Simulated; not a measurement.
The numbers below are computed, except where a source is named.
Species: W III. Configuration: [Xe] 4f14 5d3.5 6s0.5 (fractional occupations, a model configuration). Level of theory: Dirac Kohn-Sham, BLYP, spin-unpolarised, spherical densities, point nucleus; open shells fill j = l - 1/2 first (a radial shooting solver on a logarithmic mesh with Libxc functionals).

X-ray form factor f0, the Fourier transform of the density (f0(0) = 72):

sin(theta)/lambda (1/angstrom)  f0 (electrons)
0.05                                    71.216
0.1                                     69.070
0.15                                    66.035
0.2                                     62.580
0.25                                    59.027
0.3                                     55.552
0.4                                     49.145
0.5                                     43.612
0.6                                     38.891
0.8                                     31.310
1                                       25.605
1.25                                    20.639
1.5                                     17.507
2                                       13.867

Time and hardware: the run behind this needed 0.3 s of wall time on one thread (processor not recorded).
